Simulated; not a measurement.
Starting geometry of a relaxation: TiI4, start shape: square planar.

```xyz
5

Ti     0.0000     0.0000     0.0000
I      3.0520     0.0000     0.0000
I      0.0000     3.0520     0.0000
I     -3.0520     0.0000     0.0000
I      0.0000    -3.0520     0.0000
```
Charge 0, spin multiplicity 1.

Method: PBE/def2-TZVP with def2 ECPs, restricted as run.

After 5 energy evaluations the energy has fallen by 46.4 kcal/mol and the intended bonds are there, in a shape that is square planar. The end point (D4h): first-order saddle, 51i cm⁻¹. The lowest imaginary mode moves mainly I2, I3, I4, I5. The symmetry of the start probably held the run here.
Pushed off the saddle, the structure relaxes by a further 46.9 kcal/mol and now the bonds are those of the previous point, in a shape that is tetrahedral (now against before: I–Ti 2.55 against 2.64 Å; sorted bond angles differing by up to 71°). The end point (Td): minimum.

Final distances Ti1–I2 2.554 Å, Ti1–I3 2.554 Å, Ti1–I4 2.554 Å, Ti1–I5 2.554 Å; angles at Ti1 109, 109, 109, 109, 109, 109°.

Bonds are judged by distance (1.2 times the sum of covalent radii, 1.32 for bridging hydrogen, 1.5 where pieces are held stiffly; atoms across a flat four-ring of two O, N, S or halogen bridges, and doubly bridged s-block atoms, are not joined).
